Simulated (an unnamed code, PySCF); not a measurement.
C3H3 (SMILES [CH]=C=C), doublet, at a GFN2-xTB geometry, with bond 5-3 at 1.4 times its length. Base run: CASSCF(3,3)/def2-SVP (PySCF).

Input for PySCF:
```python
from pyscf import gto, scf, mcscf
import numpy

mol = gto.M(
    atom='''
C     0.001404   -0.018997    0.109188
C     0.016848   -0.227990    1.310390
C    -0.015720    0.212717   -1.222609
H     0.030126   -0.407665    2.343087
H     1.266075    0.259685   -2.009699
H    -0.945169    0.367019   -1.740084
''',
    basis='def2-svp',
    charge=0,
    spin=1,
    verbose=4,
)

mf = scf.ROHF(mol)
mf.kernel()
mc = mcscf.CASSCF(mf, 3, 3)
mc.fix_spin_(ss=0.75)
mc.kernel()
occ = numpy.linalg.eigvalsh(mc.fcisolver.make_rdm1(mc.ci, mc.ncas, mc.nelecas))[::-1]
ss = mc.fcisolver.spin_square(mc.ci, mc.ncas, mc.nelecas)[0]
print('natural occupations', occ.round(4), ' <S^2>', round(ss, 4))
```

Programs used: unnamed code, PySCF; a row that names a program was run with it.

Variants of this job, named by their change:

| change | ΔE vs base (kcal/mol) | natural occupations | <S^2> of the state |
|---|---|---|---|
| base | 0.000 | 1.94 1.00 0.06 | 0.75 |
| active space = 9 electrons, 8 orbitals | -53.45 | 2.00 1.94 1.93 1.92 1.00 0.08 0.06 0.05 | 0.75 |
| code = unnamed; correction = SC-NEVPT2, all electrons | [?] | - | - |
| active space = 5 electrons, 7 orbitals | [?] | [?] | 0.75 |
| code = unnamed | [?] | - | - |
| state_average = 2 states | 9.65 | - | - |
| conv_tol = 1e-5 | 0.000 | 1.94 1.00 0.06 | 0.75 |
| correction = SC-NEVPT2 | -229.9 | 1.94 1.00 0.06 | 0.75 |
| active space = 7 electrons, 6 orbitals | -23.58 | 1.99 1.95 1.92 1.01 0.08 0.05 | 0.75 |
| fix_spin_ = off | 0.000 | 1.94 1.00 0.06 | 0.75 |
| orbitals = fixed (CASCI) | 13.32 | 1.99 1.00 0.01 | 0.75 |

Task: What belongs in the gaps?

Result: 
- code = unnamed; correction = SC-NEVPT2, all electrons, ΔE vs base (kcal/mol): -232.6
- active space = 5 electrons, 7 orbitals, ΔE vs base (kcal/mol): -37.98
- active space = 5 electrons, 7 orbitals, natural occupations: 1.93 1.93 1.00 0.06 0.06 0.01 0.01
- code = unnamed, ΔE vs base (kcal/mol): -4.53

Active orbitals are taken around the Fermi level unless the row says otherwise; CASSCF can end in different local minima, and two programs can end on different orbitals. State-averaged rows give the lowest state.

Open shells are given as the SCF converged; they aren't shown to be the lowest states, and a large step between rows can be another state.
